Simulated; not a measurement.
The numbers below are computed, except where a source is named.
Dy III, configuration [Xe] 4f10 (the NIST ground configuration). Code: a radial shooting solver on a logarithmic mesh with Libxc functionals. Model: scalar-relativistic Kohn-Sham, PBE, spin-polarised, spherical densities, finite nucleus; open shells are filled with parallel spins first (spin-orbit coupling, left out, can overturn this in heavy ions); Fermi nuclear charge, rms radius 5.2218 fm.

Normalised radial functions P(r) = r R(r), r in bohr:

| r | 5s down | 5p up | 4f up |
|---|---|---|---|
| 0.001759 | 0.0704 | 0.0027 | 0.0000 |
| 0.002328 | 0.0862 | 0.0044 | 0.0000 |
| 0.00308 | 0.1040 | 0.0071 | 0.0000 |
| 0.004076 | 0.1229 | 0.0113 | 0.0000 |
| 0.00535 | 0.1406 | 0.0178 | 0.0000 |
| 0.007078 | 0.1551 | 0.0281 | 0.0000 |
| 0.009365 | 0.1609 | 0.0436 | 0.0000 |
| 0.01239 | 0.1509 | 0.0661 | 0.0001 |
| 0.0164 | 0.1171 | 0.0972 | 0.0002 |
| 0.02169 | 0.0527 | 0.1363 | 0.0006 |
| 0.0287 | -0.0423 | 0.1788 | 0.0017 |
| 0.03798 | -0.1524 | 0.2123 | 0.0045 |
| 0.05025 | -0.2389 | 0.2144 | 0.0113 |
| 0.06649 | -0.2428 | 0.1564 | 0.0273 |
| 0.08797 | -0.1145 | 0.0216 | 0.0620 |
| 0.1164 | 0.1265 | -0.1634 | 0.1312 |
| 0.1528 | 0.3367 | -0.3004 | 0.2496 |
| 0.2022 | 0.3217 | -0.2660 | 0.4371 |
| 0.2675 | -0.0154 | 0.0013 | 0.6784 |
| 0.3539 | -0.4392 | 0.3490 | 0.9191 |
| 0.4683 | -0.5067 | 0.4631 | 1.0735 |
| 0.6196 | -0.0332 | 0.1566 | 1.0741 |
| 0.8198 | 0.6428 | -0.4011 | 0.9309 |
| 1.085 | 1.0168 | -0.8388 | 0.7114 |
| 1.435 | 0.9116 | -0.9175 | 0.4852 |
| 1.899 | 0.5410 | -0.6833 | 0.2948 |
| 2.512 | 0.2131 | -0.3595 | 0.1574 |
| 3.324 | 0.0528 | -0.1299 | 0.0715 |
| 4.399 | 0.0073 | -0.0292 | 0.0254 |

5s down: eigenvalue -62.047 eV, 4 radial nodes at r = 0.0256, 0.101, 0.265, 0.628 bohr, <r> = 1.31 bohr, 90 % of the charge inside 1.89 bohr. 5p up: eigenvalue -39.940 eV, 3 radial nodes at r = 0.0911, 0.267, 0.674 bohr, <r> = 1.53 bohr, 90 % of the charge inside 2.24 bohr. 4f up: eigenvalue -18.311 eV, 0 radial nodes, <r> = 0.853 bohr, 90 % of the charge inside 1.49 bohr.

The calculation behind this took 0.25 s on one thread (processor not recorded).
